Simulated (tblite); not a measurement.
Computed values, GFN2-xTB/tblite, gas phase, harmonic and unscaled. This tight-binding method is rough: wavenumbers can miss measured ones by several per cent, in bad cases by 10 to 20. Modes of hydrogen on silicon can be 10 to 20 % off. One conformer each. Open shells enter through the occupations alone, without spin polarisation, and single modes of such species can be off by tens of per cent. Thermal functions are those of the rigid rotor and harmonic oscillator, without mixing of conformers.

Problem. Order these by their heat capacity Cp at 298.15 K, highest first (J/(mol K)).
A. `N#C[C](F)F` [radical]
B. `CO[C@H]1C=C(F)OC1=O`
C. `CC(=O)OC1=NOC=C1F`
D. `C=C(/[C]=C\Cl)O/C=C\F` [radical]
E. `CO[C@@H](C)[Si@@H](Cl)C1CC1`
F. `C=C(C)O[SiH-]CC#N`
G. `ClC(=O)[C@@H]1C[C@@]1(C=C)CC`

Solution. E (188.5), G (177.3), F (157.2), D (152.8), C (140.9), B (132.5), A (69.3).

```json
{"SMILES": "CO[C@@H](C)[Si@@H](Cl)C1CC1", "atoms": "22", "mass (u)": "164.04", "symmetry number": "1", "modes under 300 cm⁻¹": "11", "ZPE (kJ/mol)": "464.7", "S translation (J/(mol K))": "172.5", "S rotation": "127.4", "S vibration": "177.6", "S spin": "0.0", "S": "477.4", "Cp": "188.5"}
{"SMILES": "C=C[C@@]1(CC)C[C@H]1C(=O)Cl", "atoms": "21", "mass (u)": "158.05", "symmetry number": "1", "modes under 300 cm⁻¹": "9", "ZPE (kJ/mol)": "442.5", "S translation (J/(mol K))": "172.0", "S rotation": "127.2", "S vibration": "140.9", "S spin": "0.0", "S": "440.1", "Cp": "177.3"}
{"SMILES": "C=C(C)O[SiH-]CC#N", "atoms": "16", "mass (u)": "126.04", "symmetry number": "1", "modes under 300 cm⁻¹": "7", "ZPE (kJ/mol)": "302.3", "S translation (J/(mol K))": "169.2", "S rotation": "122.5", "S vibration": "130.3", "S spin": "0.0", "S": "422.0", "Cp": "157.2"}
{"SMILES": "C=C(/[C]=C\\Cl)O/C=C\\F", "atoms": "14", "mass (u)": "147.00", "symmetry number": "1", "modes under 300 cm⁻¹": "7", "ZPE (kJ/mol)": "232.5", "S translation (J/(mol K))": "171.1", "S rotation": "127.6", "S vibration": "133.3", "S spin": "5.8", "S": "437.7", "Cp": "152.8"}
{"SMILES": "CC(=O)Oc1nocc1F", "atoms": "14", "mass (u)": "145.02", "symmetry number": "1", "modes under 300 cm⁻¹": "6", "ZPE (kJ/mol)": "233.5", "S translation (J/(mol K))": "170.9", "S rotation": "122.8", "S vibration": "116.3", "S spin": "0.0", "S": "410.0", "Cp": "140.9"}
{"SMILES": "CO[C@H]1C=C(F)OC1=O", "atoms": "14", "mass (u)": "132.02", "symmetry number": "1", "modes under 300 cm⁻¹": "5", "ZPE (kJ/mol)": "249.7", "S translation (J/(mol K))": "169.8", "S rotation": "120.6", "S vibration": "85.4", "S spin": "0.0", "S": "375.9", "Cp": "132.5"}
{"SMILES": "N#C[C](F)F", "atoms": "5", "mass (u)": "76.00", "symmetry number": "2", "modes under 300 cm⁻¹": "2", "ZPE (kJ/mol)": "44.7", "S translation (J/(mol K))": "162.9", "S rotation": "100.1", "S vibration": "28.2", "S spin": "5.8", "S": "296.9", "Cp": "69.3"}
```

Entropies and Cp are for 298.15 K and 1 bar.

Run times: 4 of the runs behind this (GFN2-xTB harmonic vibrations; inputs of 5 to 22 atoms) took 0.15 to 1.7 s of wall time each, on one thread of various Arm Neoverse and Intel Xeon processors. The hosts were shared, so the times are rough.
